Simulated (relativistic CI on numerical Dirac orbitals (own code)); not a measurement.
Level scheme of Rg LXXXIII

Computed by Dirac-Coulomb-Breit CI, orbitals from a KLI potential per configuration, model QED (radiative potential, 1s self-energy scaled to tabulated hydrogen-like ionisation energies up to Z = 110 and extrapolated), unscaled Slater integrals (own radial code, finite nucleus).

Configuration list (outside the closed core [Ar]): 3d¹⁰4s, 3d¹⁰4p, 3d¹⁰4d, 3d¹⁰4f, 3d¹⁰5s, 3d¹⁰5p, 3d¹⁰5d, 3d⁹4s², 3d¹⁰5f, 3d¹⁰5g, 3d⁹4p², 3d⁸4s4p², 3d⁹4p4d, 3d¹⁰6s, 3d⁹4s4p, 3d⁸4s4d². Levels of other configurations are missing.

The lowest level is 3d¹⁰4s ²S1/2, with 100 % of that term; Hund's rules for 3d¹⁰4s give ²S with J = 1/2, in agreement.

```
No.  Configuration  Term    J   E (Ry)    %  Next component (%)  Lifetime (s)
  1         3d¹⁰4s    ²S  1/2    0.000  100                                  
  2         3d¹⁰4p   ²P°  1/2   15.095  100                          7.54e-12
  3         3d¹⁰4p   ²P°  3/2   83.403  100                          4.16e-14
  4         3d¹⁰4d    ²D  3/2  104.135  100                          3.59e-14
  5         3d¹⁰4d    ²D  5/2  116.520  100                          4.90e-13
  6         3d¹⁰4f   ²F°  5/2  137.490  100                          6.94e-13
  7         3d¹⁰4f   ²F°  7/2  141.473  100                          1.58e-12
  8         3d¹⁰5s    ²S  1/2  234.125  100                          8.82e-15
  9         3d¹⁰5p   ²P°  1/2  241.485  100                          9.36e-15
 10         3d¹⁰5p   ²P°  3/2  274.103  100                          2.84e-14
 11         3d¹⁰5d    ²D  3/2  284.184  100                          2.25e-14
 12         3d⁹4s²    ²D  5/2  284.201  100                          1.17e-11
 13         3d¹⁰5d    ²D  5/2  290.320  100                          1.47e-14
 14        3d⁹4s4p   ⁴D°  5/2  297.357   29              28 ⁴P°      3.54e-11
 15        3d⁹4s4p   ²F°  7/2  298.445   43              35 ⁴F°      1.34e-11
 16        3d⁹4s4p   ²F°  5/2  298.573   37              28 ²D°      6.52e-12
 17        3d⁹4s4p   ²P°  3/2  298.686   39              31 ²D°      6.03e-12
 18         3d¹⁰5f   ²F°  5/2  299.771  100                          7.91e-15
 19         3d¹⁰5f   ²F°  7/2  301.960  100                          7.87e-15
 20         3d¹⁰5g    ²G  7/2  307.210  100                          4.47e-15
 21         3d¹⁰5g    ²G  9/2  308.237  100                          4.57e-15
 22         3d⁹4p²    ²D  5/2  314.281   37               18 ⁴D      3.12e-12
 23         3d⁹4s²    ²D  3/2  317.569  100                          3.40e-12
 24        3d⁹4s4p   ⁴F°  3/2  330.749   64              17 ²D°      8.06e-14
 25        3d⁹4s4p   ²F°  5/2  331.830   40              34 ⁴F°      6.39e-12
 26        3d⁹4s4p   ²P°  3/2  332.158   29              27 ²D°      1.46e-14
 27        3d⁹4s4p   ⁴D°  1/2  332.272   51              43 ²P°      1.25e-14
 28         3d⁹4p²    ²D  3/2  347.814   43               32 ⁴F      1.61e-14
 29         3d¹⁰6s    ²S  1/2  351.415  100                          1.12e-14
 30        3d⁹4s4p   ⁴F°  9/2  365.893  100                          2.14e-10
```

Energies count from the lowest computed level; ° marks odd parity; lifetimes are radiative, by E1, M1, E2, M2 decay to levels of this space only.

The mean weight of the leading LS term, summed over parents, in these 30 levels is 80 %, and that of the leading jj configuration (from the same eigenvectors) 100 %, so jj coupling describes them better and the LS labels are nominal.

At this charge energies of transitions that change n are usually good to better than 1 %, and those within a shell (Δn = 0) to a few per cent.

LS names give the leading component of a level, which can be under half, so a name can repeat, a term be missing and a line seem to break the LS rules.

The calculation behind this needed 0.91 s of wall time on one thread (processor not recorded).
